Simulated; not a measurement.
A relaxation, step by step

CH6OSSi, closed shell, PBE0-D4/def2-TZVP. Settings:

```yaml
hamiltonian: {xc: pbe0, dispersion: d4}
relax: {f_tol: 0.005, max_steps: 200}
```

Start, a step off a saddle point along its unstable mode:

```json
{"atom": "Si1", "x (Å)": "-0.4292", "y (Å)": "-0.2252", "z (Å)": "-0.5878"}
{"atom": "S2", "x (Å)": "1.3145", "y (Å)": "1.1168", "z (Å)": "-1.2543"}
{"atom": "O3", "x (Å)": "0.3671", "y (Å)": "-1.4499", "z (Å)": "-1.2477"}
{"atom": "H4", "x (Å)": "1.2099", "y (Å)": "-0.5558", "z (Å)": "-1.5514"}
{"atom": "H5", "x (Å)": "-1.5861", "y (Å)": "0.3693", "z (Å)": "-1.3154"}
{"atom": "C6", "x (Å)": "-0.6950", "y (Å)": "-0.0679", "z (Å)": "1.2450"}
{"atom": "H7", "x (Å)": "2.0814", "y (Å)": "0.8768", "z (Å)": "-0.1581"}
{"atom": "H8", "x (Å)": "-0.9183", "y (Å)": "0.9806", "z (Å)": "1.4724"}
{"atom": "H9", "x (Å)": "0.1941", "y (Å)": "-0.3736", "z (Å)": "1.7983"}
{"atom": "H10", "x (Å)": "-1.5381", "y (Å)": "-0.6709", "z (Å)": "1.5992"}
```

```tsv
step	energy less the last (meV)	largest force component (eV/Å)
1	1723.1	2.305
2	1411.6	2.818
3	820.0	2.258
4	510.0	1.682
5	353.6	1.284
6	125.3	0.884
7	34.7	0.267
8	13.5	0.267
9	11.6	0.394
10	7.1	0.162
11 (rejected trial)	16.2	0.483
12	0.9	0.032
13	0.1	0.011
14	0.0	0.005
15	0.0	0.014
16	0.0	0.003
```

Step 5, positions (Å) and forces (eV/Å):

```tsv
atom	x	y	z	Fx	Fy	Fz
Si1	-0.259	-0.032	-0.652	-1.131	-0.660	0.168
S2	1.314	1.313	-1.118	0.515	0.263	0.803
O3	0.197	-1.545	-1.220	-0.119	1.284	0.346
H4	0.975	-1.181	-1.654	0.706	-0.978	-0.568
H5	-1.536	0.353	-1.346	0.373	0.097	0.044
C6	-0.554	-0.024	1.172	-0.170	-0.260	0.259
H7	1.780	1.213	0.183	-0.212	0.100	-0.981
H8	-0.792	0.985	1.521	-0.055	-0.064	-0.017
H9	0.296	-0.404	1.753	-0.129	0.033	-0.157
H10	-1.421	-0.678	1.360	0.221	0.184	0.103
```

Step 7, positions (Å) and forces (eV/Å):

```json
{"atom": "Si1", "x": "-0.259", "y": "0.022", "z": "-0.623", "Fx": "0.207", "Fy": "0.049", "Fz": "0.213"}
{"atom": "S2", "x": "1.268", "y": "1.469", "z": "-1.076", "Fx": "-0.042", "Fy": "0.031", "Fz": "0.121"}
{"atom": "O3", "x": "0.232", "y": "-1.475", "z": "-1.100", "Fx": "0.245", "Fy": "-0.053", "Fz": "-0.202"}
{"atom": "H4", "x": "0.920", "y": "-1.483", "z": "-1.777", "Fx": "-0.267", "Fy": "-0.032", "Fz": "0.213"}
{"atom": "H5", "x": "-1.439", "y": "0.456", "z": "-1.394", "Fx": "-0.093", "Fy": "0.074", "Fz": "-0.143"}
{"atom": "C6", "x": "-0.618", "y": "-0.042", "z": "1.198", "Fx": "-0.075", "Fy": "-0.041", "Fz": "-0.048"}
{"atom": "H7", "x": "1.968", "y": "1.246", "z": "0.056", "Fx": "-0.068", "Fy": "-0.031", "Fz": "-0.135"}
{"atom": "H8", "x": "-0.947", "y": "0.933", "z": "1.571", "Fx": "0.023", "Fy": "-0.080", "Fz": "-0.043"}
{"atom": "H9", "x": "0.278", "y": "-0.347", "z": "1.743", "Fx": "0.009", "Fy": "0.012", "Fz": "0.043"}
{"atom": "H10", "x": "-1.403", "y": "-0.779", "z": "1.402", "Fx": "0.061", "Fy": "0.071", "Fz": "-0.018"}
```

Step 8, positions (Å) and forces (eV/Å):

```
atom       x       y       z      Fx      Fy      Fz
 Si1  -0.247   0.056  -0.596   0.085   0.053  -0.134
  S2   1.218   1.560  -1.046   0.067  -0.151   0.267
  O3   0.297  -1.436  -1.020   0.186  -0.146  -0.153
  H4   0.869  -1.499  -1.792  -0.187   0.052   0.150
  H5  -1.400   0.470  -1.442   0.003  -0.011   0.098
  C6  -0.640  -0.049   1.213  -0.044   0.056  -0.014
  H7   2.055   1.123  -0.076  -0.083   0.119  -0.186
  H8  -1.013   0.909   1.579  -0.019  -0.027   0.029
  H9   0.256  -0.315   1.781  -0.010   0.023  -0.034
 H10  -1.394  -0.819   1.399   0.001   0.031  -0.022
```

Last step (16):

Si1  (-0.209, 0.052, -0.580)
S2  (1.219, 1.589, -1.007)
O3  (0.352, -1.441, -0.989)
H4  (0.749, -1.530, -1.857)
H5  (-1.364, 0.456, -1.425)
C6  (-0.650, -0.049, 1.216)
H7  (2.126, 1.144, -0.118)
H8  (-1.074, 0.896, 1.561)
H9  (0.234, -0.273, 1.818)
H10  (-1.383, -0.843, 1.380)
(Å)

The run took about 36 s on 4 CPU threads of an Arm Neoverse V2 (shared host).
